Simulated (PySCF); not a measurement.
Isomers of C7H6NP, one GFN2-xTB conformer each. Single-point energies are computed at PBE0/pcSseg-1 (PySCF, gas phase, no added dispersion term), electronic only.

```json
{"SMILES": "Cc1ccpcc1C#N", "GFN2-xTB relative energy (kJ/mol)": "4.0"}
{"SMILES": "C=C=Pc1cccnc1", "GFN2-xTB relative energy (kJ/mol)": "93.9"}
{"SMILES": "Cc1cc(C#N)ccp1", "GFN2-xTB relative energy (kJ/mol)": "6.4"}
{"SMILES": "C#Cc1nccpc1C", "GFN2-xTB relative energy (kJ/mol)": "92.7"}
{"SMILES": "Cc1cccc(C#N)p1", "GFN2-xTB relative energy (kJ/mol)": "5.7"}
{"SMILES": "Cc1cpcc(C#N)c1", "GFN2-xTB relative energy (kJ/mol)": "3.8"}
{"SMILES": "Cc1pcccc1C#N", "GFN2-xTB relative energy (kJ/mol)": "8.4"}
{"SMILES": "Cc1cpccc1C#N", "GFN2-xTB relative energy (kJ/mol)": "0.0"}
{"SMILES": "Cc1ccpc(C#N)c1", "GFN2-xTB relative energy (kJ/mol)": "1.2"}
```

Conformers: `[CH2:1]=[C:2]=[P:3][c:4]1[cH:5][cH:6][cH:7][n:8][cH:9]1` with C2–P3–C4–C5 180°.

**Question.** What does PBE0/pcSseg-1 give for the same structures?

**Answer.** 
| SMILES | PBE0/pcSseg-1 E (Eh) | PBE0/pcSseg-1 (kJ/mol) | GFN2-xTB (kJ/mol) | point group |
| --- | --- | --- | --- | --- |
| Cc1cpccc1C#N | -665.86646 | 0.0 | 0.0 | Cs |
| Cc1ccpc(C#N)c1 | -665.86615 | 0.8 | 1.2 | Cs |
| Cc1ccpcc1C#N | -665.86533 | 3.0 | 4.0 | Cs |
| Cc1cccc(C#N)p1 | -665.86505 | 3.7 | 5.7 | Cs |
| Cc1cc(C#N)ccp1 | -665.86477 | 4.4 | 6.4 | Cs |
| Cc1cpcc(C#N)c1 | -665.86447 | 5.2 | 3.8 | – |
| Cc1pcccc1C#N | -665.86443 | 5.3 | 8.4 | Cs |
| C=C=Pc1cccnc1 | -665.81505 | 135.0 | 93.9 | Cs |
| C#Cc1nccpc1C | -665.80021 | 173.9 | 92.7 | Cs |

Both levels put the same isomer lowest; measured from each level's own lowest isomer, the values differ by up to 81.2 kJ/mol (C#Cc1nccpc1C: 92.7 against 173.9). As drawn, the lowest has a C≡N group, which the highest lacks; the highest has a C≡C bond, which the lowest lacks. Neighbours about 10 kJ/mol apart or less (Cc1cpccc1C#N and Cc1ccpc(C#N)c1; Cc1ccpc(C#N)c1 and Cc1ccpcc1C#N; Cc1ccpcc1C#N and Cc1cccc(C#N)p1; Cc1cccc(C#N)p1 and Cc1cc(C#N)ccp1; others) can change places with a better method, another conformer or zero-point energy.

**Question.** Which frontier levels, dipoles and rotational constants go with these structures?

**Answer.** 
| SMILES | HOMO (eV, PBE0/pcSseg-1) | LUMO (eV) | dipole (D) | A, B, C (MHz) |
| --- | --- | --- | --- | --- |
| Cc1cpccc1C#N | -7.57 | -2.49 | 2.64 | 2783, 1095, 789.6 |
| Cc1ccpc(C#N)c1 | -7.48 | -2.36 | 5.89 | 2262, 1169, 774.4 |
| Cc1ccpcc1C#N | -7.52 | -2.14 | 3.78 | 2447, 1179, 799.6 |
| Cc1cccc(C#N)p1 | -7.61 | -2.37 | 5.83 | 2910, 1068, 784.8 |
| Cc1cc(C#N)ccp1 | -7.53 | -2.46 | 3.27 | 2669, 1030, 746.7 |
| Cc1cpcc(C#N)c1 | -7.72 | -2.20 | 4.34 | 2086, 1157, 747.6 |
| Cc1pcccc1C#N | -7.62 | -2.17 | 3.23 | 2441, 1251, 831.3 |
| C=C=Pc1cccnc1 | -6.92 | -1.93 | 0.70 | 3380, 913.2, 722.4 |
| C#Cc1nccpc1C | -7.42 | -2.18 | 1.18 | 2493, 1269, 845.4 |

Time and hardware: 9 timed runs behind this (PBE0/pcSseg-1 NMR shielding; inputs of 15 atoms) needed 21 to 98 s of wall time each (median 36 s), on one thread of various AMD EPYC and Arm Neoverse processors (where recorded). Some hosts were shared, so the times are rough.
